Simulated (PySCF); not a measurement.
B(Me)(OMe)(SH) (C₂H₇BOS), SMILES COB(C)S. Atoms are numbered in the order given.

```xyz
12

B      0.4482     0.3068     0.0000
C      1.5079     1.4713     0.0000
H      2.5357     1.0774     0.0000
H      1.3845     2.1200    -0.8841
H      1.3845     2.1200     0.8841
O      0.8785    -0.9773     0.0000
C      0.0205    -2.1013     0.0000
H     -0.6253    -2.1108     0.8948
H      0.6417    -3.0082     0.0000
H     -0.6253    -2.1108    -0.8948
S     -1.3662     0.6252     0.0000
H     -1.2762     1.9729     0.0000
```

Geometry: B3LYP-D3(BJ)/def2-SVP. This is a generated structure with no PubChem entry under its InChIKey; it may be hypothetical. One conformer was computed; it need not be the lowest.

All values below come from r2SCAN/def2-TZVP run with PySCF.

ESP charges are fitted to the potential on shells at 1.4 to 2.0 van der Waals radii. Atomic charges (e):

```json
[
 {"atom": "B1", "meta-Löwdin": "0.23", "Löwdin": "(withheld)", "ESP fit": "0.41"},
 {"atom": "C2", "meta-Löwdin": "-0.48", "Löwdin": "-0.28", "ESP fit": "-0.64"},
 {"atom": "H3", "meta-Löwdin": "0.13", "Löwdin": "0.15", "ESP fit": "0.16"},
 {"atom": "H4", "meta-Löwdin": "0.13", "Löwdin": "0.15", "ESP fit": "0.16"},
 {"atom": "H5", "meta-Löwdin": "0.13", "Löwdin": "0.15", "ESP fit": "0.16"},
 {"atom": "O6", "meta-Löwdin": "-0.35", "Löwdin": "0.34", "ESP fit": "-0.22"},
 {"atom": "C7", "meta-Löwdin": "-0.12", "Löwdin": "(withheld)", "ESP fit": "-0.26"},
 {"atom": "H8", "meta-Löwdin": "0.11", "Löwdin": "0.11", "ESP fit": "0.14"},
 {"atom": "H9", "meta-Löwdin": "0.13", "Löwdin": "0.11", "ESP fit": "0.13"},
 {"atom": "H10", "meta-Löwdin": "0.11", "Löwdin": "0.11", "ESP fit": "0.14"},
 {"atom": "S11", "meta-Löwdin": "-0.14", "Löwdin": "(withheld)", "ESP fit": "-0.39"},
 {"atom": "H12", "meta-Löwdin": "0.11", "Löwdin": "(withheld)", "ESP fit": "0.21"}
]
```

Question: Fill in the missing entries. (Estimate from the structure and the level; the computed values follow.)

Answer: 
- B1, Löwdin: -1.03
- C7, Löwdin: -0.31
- S11, Löwdin: 0.43
- H12, Löwdin: 0.07

Question: Give the Mayer and Wiberg (Löwdin basis) orders of the bonds. (The exact figures need the calculation; the answer reports its results.)

Answer: 
```tsv
bond	Mayer	Wiberg
B1–C2	1.01	1.34
C2–H3	0.96	0.86
C2–H4	0.95	0.86
C2–H5	0.95	0.86
B1–O6	1.31	1.88
O6–C7	0.90	1.40
C7–H8	0.97	0.93
C7–H9	0.98	0.94
C7–H10	0.97	0.93
B1–S11	1.26	1.83
S11–H12	0.95	0.97
```
